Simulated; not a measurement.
Species: Hf+. Configuration: [Xe] 4f14 5d1 6s2. All-electron calculation, scalar-relativistic Kohn-Sham, revPBE, spin-polarised, spherical densities, finite nucleus; open shells are filled with parallel spins first (spin-orbit coupling, left out, can overturn this in heavy ions); Fermi nuclear charge, rms radius 5.347 fm. Program: a radial shooting solver on a logarithmic mesh with Libxc functionals.

Unscreened Slater integrals over Kohn-Sham orbitals (hartree). They are taken over the spin-up orbitals.

integral,value
"F0(5d,5d)",0.42145
"F2(5d,5d)",0.21277
"F4(5d,5d)",0.13800
"F0(5d,6s)",0.33065
"G2(5d,6s)",0.10551
"F0(5d,4f)",0.55399
"F2(5d,4f)",0.12071
"F4(5d,4f)",0.056323
"G1(5d,4f)",0.052840
"G3(5d,4f)",0.042684
"G5(5d,4f)",0.032439
"F0(5d,5p)",0.50521
"F2(5d,5p)",0.23126
"G1(5d,5p)",0.26506
"G3(5d,5p)",0.16191
"F0(6s,6s)",0.29079
"F0(6s,4f)",0.38011
"G3(6s,4f)",0.012515
"F0(6s,5p)",0.36029
"G1(6s,5p)",0.029011
"F0(4f,4f)",1.3770
"F2(4f,4f)",0.65201
"F4(4f,4f)",0.40862
"F6(4f,4f)",0.29385
"F0(4f,5p)",0.82060
"F2(4f,5p)",0.26758
"G2(4f,5p)",0.13037
"G4(4f,5p)",0.10184
"F0(5p,5p)",0.67512
"F2(5p,5p)",0.36316

Derived for the open shells (J is the average intra-shell exchange parameter used in DFT+U). 5d: Racah B = F2/49 - 5 F4/441 = 0.002778 hartree, C = 35 F4/441 = 0.01095 hartree, C/B = 3.94, F4/F2 = 0.649, J = (F2 + F4)/14 = 0.02505 hartree.

The calculation behind this took 0.41 s of wall time on one thread (processor not recorded).
